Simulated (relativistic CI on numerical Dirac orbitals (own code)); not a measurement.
# Lr82+: q coefficients and field-shift factors

Computed by Dirac-Coulomb-Breit CI, orbitals from a KLI potential per configuration, derivatives by finite differences, unscaled Slater integrals, QED left out (own radial code, finite nucleus).

Configuration list (outside the closed core [Ne]): 3s2 3p6 3d3, 3s2 3p5 3d4, 3s 3p6 3d4, 3p6 3d5, 3s2 3p6 3d2 4s, 3s2 3p6 3d2 4p, 3s2 3p6 3d2 4d, 3s2 3p5 3d3 4s. Levels of other configurations are missing.

With x = (α/α₀)² − 1 an excitation energy changes as ω = ω₀ + qx; K = 2q/ω₀ is the relative enhancement. Terms are leading LS components, so labels can repeat. The field-shift factor is F = δν/δ⟨r²⟩ for the transition from the lowest level.

Lowest level 3s2 3p6 3d3 2D_3/2.

| Level | ω₀ (cm⁻¹) | q (cm⁻¹) | K | F (GHz/fm²) |
| --- | --- | --- | --- | --- |
| 3s2 3p6 3d3 4F_5/2 | 2679221 | 2.91e+06 | 2.17 | 411 |
| 3s2 3p6 3d3 4P_3/2 | 2753840 | 2.914e+06 | 2.12 | 412 |
| 3s2 3p6 3d3 2H_9/2 | 2775080 | 2.867e+06 | 2.07 | 412 |
| 3s2 3p6 3d3 2G_7/2 | 2797348 | 2.887e+06 | 2.06 | 411 |
| 3s2 3p6 3d3 4P_1/2 | 2820778 | 2.908e+06 | 2.06 | 410 |
| 3s2 3p6 3d3 2D_5/2 | 3142292 | 2.937e+06 | 1.87 | 422 |
| 3s2 3p5 3d4 2P°_3/2 | 3666093 | 441700 | 0.241 | 343 |
| 3s2 3p6 3d3 4F_7/2 | 5458199 | 5.817e+06 | 2.13 | 824 |
| 3s2 3p6 3d3 4F_9/2 | 5511624 | 5.799e+06 | 2.1 | 825 |
| 3s2 3p6 3d3 4P_3/2 | 5597975 | 5.84e+06 | 2.09 | 824 |
| 3s2 3p6 3d3 2H_11/2 | 5612735 | 5.777e+06 | 2.06 | 829 |
| 3s2 3p6 3d3 2P_1/2 | 5633199 | 5.833e+06 | 2.07 | 824 |
| 3s2 3p6 3d3 4P_5/2 | 5634736 | 5.826e+06 | 2.07 | 821 |
| 3s2 3p6 3d3 2F_7/2 | 5744744 | 5.807e+06 | 2.02 | 826 |
| 3s2 3p6 3d3 2F_5/2 | 5769844 | 5.836e+06 | 2.02 | 826 |
| 3s2 3p6 3d3 2D_3/2 | 6042209 | 5.856e+06 | 1.94 | 838 |
| 3s2 3p5 3d4 4D°_5/2 | 6263742 | 3.338e+06 | 1.07 | 750 |
| 3s2 3p5 3d4 4P°_1/2 | 6358597 | 3.337e+06 | 1.05 | 744 |
| 3s2 3p5 3d4 2D°_3/2 | 6366315 | 3.334e+06 | 1.05 | 751 |
| 3s2 3p5 3d4 4F°_9/2 | 6375564 | 3.299e+06 | 1.03 | 752 |
| 3s2 3p5 3d4 2F°_7/2 | 6387347 | 3.31e+06 | 1.04 | 752 |
| 3s2 3p5 3d4 2H°_11/2 | 6402145 | 3.266e+06 | 1.02 | 750 |
| 3s2 3p5 3d4 2F°_7/2 | 6466040 | 3.316e+06 | 1.03 | 755 |

At this charge energies of transitions that change n are usually good to better than 1 %, and those within a shell (Δn = 0) to a few per cent.
